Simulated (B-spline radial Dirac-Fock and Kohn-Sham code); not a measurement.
**Elastic and transport cross sections of mendelevium for electrons**

The computed values come from a radial atomic solver: relativistic (Dirac) partial waves in the static field of the Dirac-Fock atom with Furness-McCarthy exchange, without polarisation or absorption potentials. σ_tr1 and σ_tr2 weight the cross section with 1 − P₁ and 1 − P₂ of cos θ; "backward" is the share scattered beyond 90°.

```
energy (eV)  σ (a₀²)  σ_tr1 (a₀²)  σ_tr2 (a₀²)  σ/σ_tr1  backward (%)
      13600     3.29        0.143        0.222     23.0           1.2
      20000     2.65       0.0829        0.139     32.0          0.85
      21900     2.52       0.0728        0.124     34.6          0.78
      22900     2.46       0.0683        0.117     36.0          0.74
      25700     2.30       0.0579        0.101     39.8          0.66
      30000     2.11       0.0463       0.0823     45.5          0.57
      34100     1.96       0.0384       0.0695     50.9          0.50
      42400     1.72       0.0279       0.0520     61.7          0.40
      50000     1.57       0.0220       0.0417     71.3          0.34
      58100     1.44       0.0176       0.0340     81.5          0.29
      70200     1.29       0.0133       0.0263     96.5          0.23
      74500     1.25       0.0122       0.0242      102          0.22
     100000     1.06      0.00794       0.0162      133          0.16
     138000    0.888      0.00496       0.0104      179          0.11
     200000        ?            ?            ?        ?             ?
     300000    0.622      0.00160      0.00359      388         0.040
```

Problem. Fill in the row for 200 keV.

Solution. σ = 0.740 a₀², σ_tr1 = 0.00289 a₀², σ_tr2 = 0.00626 a₀², σ/σ_tr1 = 256, backward 0.068 %. The ratio σ/σ_tr1 is roughly the number of elastic collisions that randomise the direction.
